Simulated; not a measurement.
**Energy profile**

The step: CH₅BFNO ([CH3][NH][B]([OH])[F]) → CH₅N ([CH3][NH2]) + BOF (still joined by a long B–N bond); bonds formed: N2–H5; bonds broken: O4–H5; bonds weakened to dative contacts: B1–N2 (atoms numbered as in the saddle structure below).

```xyz
10
angstrom
B -0.4558 0.1491 1.3297
N 0.5166 0.1272 0.1137
C -0.0156 -0.0651 -1.2327
O -0.1031 -0.9095 1.9957
H 0.6712 -0.8352 0.9159
F -1.3842 1.0846 1.4809
H 1.2470 0.8299 0.1344
H 0.7852 -0.3121 -1.9308
H -0.5378 0.8261 -1.5893
H -0.7235 -0.8952 -1.2175
```

Electronic energies by CCSD(T) at an estimated basis limit (MP2 extrapolated from triple and quadruple zeta, plus CCSD(T) − MP2 in triple zeta), on PBE0-D4/def2-TZVP structures; CH₅BFNO, closed shell; no counterpoise correction. Basis: def2-TZVPP and def2-QZVPP; cores frozen in the correlated methods. Extrapolation: Hartree–Fock as exp(−7.88 √X), correlation as X^−2.97.

Task: Give the profile in eV, counted from the start structure. (Judge from chemistry; the value comes from the calculation.)

Result: By the calculation:
```json
{"point": "start structure", "eV": "0.000"}
{"point": "saddle", "eV": "2.122"}
{"point": "end structure", "eV": "1.219"}
{"point": "separated: BOF (linked as [O][B][F]; B1, O4, F6; singlet) + CH₅N (linked as [CH3][NH2]; N2, C3, H5, H7, H8, H9, H10; singlet)", "eV": "2.226"}
```

T1 diagnostic: at most 0.016.

For scale, one of the runs: CCSD(T)/def2-TZVPP, 225 basis functions, launched by `dft run in.yaml --threads 4 --pin off --events-out ev --progress --plain --max-ram 9574MiB`. Time: 2.8 min of wall clock on 4 CPU threads of an Arm Neoverse N1; the host was shared. Peak host memory: 4 GiB.
